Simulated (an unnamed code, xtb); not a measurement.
Bond length: GFN2-xTB against PBE0 for 11 species with O–Si bonds (Å; each level at its own relaxed geometries; xtb for GFN2-xTB; the unnamed code for the rest; where no basis is named, def2-TZVP; DFT functionals carry a dispersion term only where D3 is named).

```csv
species,quantity,GFN2-xTB
"CH6OSi (SMILES CO[SiH3]), singlet",mean O–Si bond,1.621
"[C3H9O2Si]+ (SMILES CO[Si+](C)OC), singlet",mean O–Si bond,1.564
"H8O3Si3 (SMILES O[Si](O)([SiH3])O[SiH3]), singlet",mean O–Si bond,1.627
"ClH5O2Si2 (SMILES O[SiH2]O[SiH2]Cl), singlet",mean O–Si bond,1.618
"SiO(CH3)2, singlet",mean O–Si bond,1.510
"Cl2H4OSi2 (SMILES [SiH3]O[SiH](Cl)Cl), singlet",mean O–Si bond,1.620
"H6OSi3, [SiH3][Si@H]1O[SiH2]1 (C1), singlet",mean O–Si bond,1.701
"H4O3Si2 (SMILES O[SiH]1O[SiH2]O1), singlet",mean O–Si bond,1.655
"H2O2Si2, bonds 2 H–Si, 4 O–Si (C2v), singlet",mean O–Si bond,1.681
"C2H4OSi2, bonds 1 C–C, 2 C–H, 2 C–Si, 2 H–Si, 2 O–Si (Cs), singlet",mean O–Si bond,1.644
"ClH5OSi2 (SMILES O[Si@@H]([SiH3])Cl), singlet",mean O–Si bond,1.625
```

Problem. In which direction, and by how much, should these GFN2-xTB values differ from PBE0?

Solution. Over these rows GFN2-xTB lies above PBE0 in 1 and below it in 9. Mean signed difference -0.009 Å (median -0.010), mean absolute 0.010 Å. Range: -0.022 (CH6OSi (SMILES CO[SiH3]), singlet) to +0.001 (H6OSi3, [SiH3][Si@H]1O[SiH2]1 (C1), singlet); nearest: [C3H9O2Si]+, singlet.

| species | quantity | GFN2-xTB | PBE | PBE0 | GFN2-xTB − PBE0 |
|---|---|---|---|---|---|
| CH6OSi (SMILES CO[SiH3]), singlet | mean O–Si bond | 1.621 | 1.661 | 1.642 | -0.022 |
| [C3H9O2Si]+ (SMILES CO[Si+](C)OC), singlet | mean O–Si bond | 1.564 | 1.584 | 1.564 | 0.000 |
| H8O3Si3 (SMILES O[Si](O)([SiH3])O[SiH3]), singlet | mean O–Si bond | 1.627 | 1.656 | 1.637 | -0.010 |
| ClH5O2Si2 (SMILES O[SiH2]O[SiH2]Cl), singlet | mean O–Si bond | 1.618 | 1.650 | 1.632 | -0.014 |
| SiO(CH3)2, singlet | mean O–Si bond | 1.510 | 1.539 | 1.520 | -0.010 |
| Cl2H4OSi2 (SMILES [SiH3]O[SiH](Cl)Cl), singlet | mean O–Si bond | 1.620 | 1.646 | 1.627 | -0.007 |
| H6OSi3, [SiH3][Si@H]1O[SiH2]1 (C1), singlet | mean O–Si bond | 1.701 | 1.722 | 1.699 | +0.001 |
| H4O3Si2 (SMILES O[SiH]1O[SiH2]O1), singlet | mean O–Si bond | 1.655 | 1.681 | 1.662 | -0.007 |
| H2O2Si2, bonds 2 H–Si, 4 O–Si (C2v), singlet | mean O–Si bond | 1.681 | 1.704 | 1.682 | -0.001 |
| C2H4OSi2, bonds 1 C–C, 2 C–H, 2 C–Si, 2 H–Si, 2 O–Si (Cs), singlet | mean O–Si bond | 1.644 | 1.684 | 1.663 | -0.019 |
| ClH5OSi2 (SMILES O[Si@@H]([SiH3])Cl), singlet | mean O–Si bond | 1.625 | 1.659 | 1.640 | -0.014 |

PBE0 is itself an approximate functional, so these are differences between two approximations. How the rows were picked: each rests on the lowest structure that PBE0 found for a species, here main-group singlets alone whose bonds of this kind lie within 0.06 Å of each other, and only if it has the bonds drawn (isomer and cluster sets apart). 54 such values of this class stand on points that pass the checks (modes over 15 cm⁻¹, clear bonding, no singlet with degenerate open orbitals and, where defined, T1 under 0.022 for singlets or 0.03 for open shells and <S²> within 0.1 of the pure value); species with a large T1 in CCSD(T) are not taken. For 23 of them GFN2-xTB reaches like points (same bonds, angles within 12°, torsions within 30°, angle sums at three-coordinate atoms within 8°) that pass too; the other 31 are left out, so the spread may be understated. These 11, one a species, are a random draw from those not tabulated elsewhere. Differences are taken before rounding.
